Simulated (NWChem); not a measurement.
System: CH$_{5}$AlCl$_{2}$O; SMILES of its parts O.[CH3][Al]([Cl])[Cl]

```xyz
10

Al    -0.3773     0.1169     0.0000
Cl     0.7817     0.3597    -1.8100
Cl     0.7817     0.3597     1.8100
C     -2.2700     0.5592     0.0000
H     -2.7823     0.1594    -0.8992
H     -2.7823     0.1594     0.8992
H     -2.4123     1.6600     0.0000
O     -0.1238    -1.8811     0.0000
H      0.4567    -2.0175     0.7844
H      0.4567    -2.0175    -0.7844
```
Atoms are numbered in this order, from 1.

Computed with NWChem. Pople sets run with spherical d functions. STO-3G and 3-21G are far too small for this property and stand as cheap habits. The geometry was optimised at PBE-D3(BJ)/def2-SVP. Vertical excitations in the gas phase; the lowest state need not have the same character in each row.

**Question.** Taking PBE0/6-31+G*, TDA as the yardstick, which of these has the fewest basis functions while keeping “lowest excitation, singlet (eV)” within 0.05 eV of it: PBE0/6-31G*, TDA; PBE0/3-21G, TDA; PBE0/def2-SVP, TDA?

**Answer.** none of them.
| level | basis functions | lowest excitation, singlet (eV) | relative time (rough) |
|---|---|---|---|
| PBE0/3-21G, TDA | 67 | 7.50 | 1 |
| PBE0/6-31G*, TDA | 92 | 7.23 | 3 |
| PBE0/def2-SVP, TDA | 107 | 7.22 | 3 |
| PBE0/6-31+G*, TDA | 112 | 6.52 | 4 |

The yardstick is one finite set, not the basis-set limit.
